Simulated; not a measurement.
No, configuration [Rn] 5f14 7s2.

All-electron calculation, scalar-relativistic Kohn-Sham, PBE, spin-polarised, spherical densities, point nucleus; hard spherical wall at 12 bohr. Program: a radial shooting solver on a logarithmic mesh with Libxc functionals.

Energy parts (eV):
part                       energy
total                  -995732.46
kinetic                1239389.90
electron-nucleus      -2584545.47
Hartree                 364994.93
exchange-correlation    -15571.82

Orbitals (lengths in bohr, moments of r in powers of bohr; <r^-3> diverges for s and p1/2):
| orbital | occ. | eigenvalue (eV) | <r^4> | <r^-3> |
|---|---|---|---|---|
| 1s | 2 | -150475.3 | 1.093e-07 | - |
| 2s | 2 | -29314.82 | 0.00001417 | - |
| 2p | 6 | -23253.18 | 0.00001473 | 74850 |
| 3s | 2 | -7631.803 | 0.0004997 | - |
| 3p | 6 | -5990.245 | 0.0006589 | 18930 |
| 3d | 10 | -4806.753 | 0.0005179 | 1885 |
| 4s | 2 | -2053.021 | 0.009610 | - |
| 4p | 6 | -1520.304 | 0.01431 | 5253 |
| 4d | 10 | -1069.202 | 0.01751 | 486.2 |
| 4f | 14 | -618.9020 | 0.01738 | 112.7 |
| 5s | 2 | -473.8182 | 0.1533 | - |
| 5p | 6 | -302.3173 | 0.2665 | 1378 |
| 5d | 10 | -146.4868 | 0.5097 | 107.5 |
| 5f | 14 | -5.7607 | 5.095 | 13.11 |
| 6s | 2 | -63.9887 | 3.819 | - |
| 6p | 6 | -25.5850 | 12.08 | 194.0 |
| 6d | 0 | -0.1735 | 816.7 | 2.361 |
| 6f | 0 | 3.1653 | 4435 | 0.03151 |
| 7s | 2 | -4.1136 | 413.3 | - |
| 7p | 0 | -0.6460 | 1739 | 8.471 |

The highest occupied level is 7s at -4.114 eV. The density falls to 0.001 e/bohr^3 at r = 4.95 bohr. The pressure on the wall is 0.00304 GPa.

Cost: the run behind this needed 0.59 s (wall time) on one thread (processor not recorded).
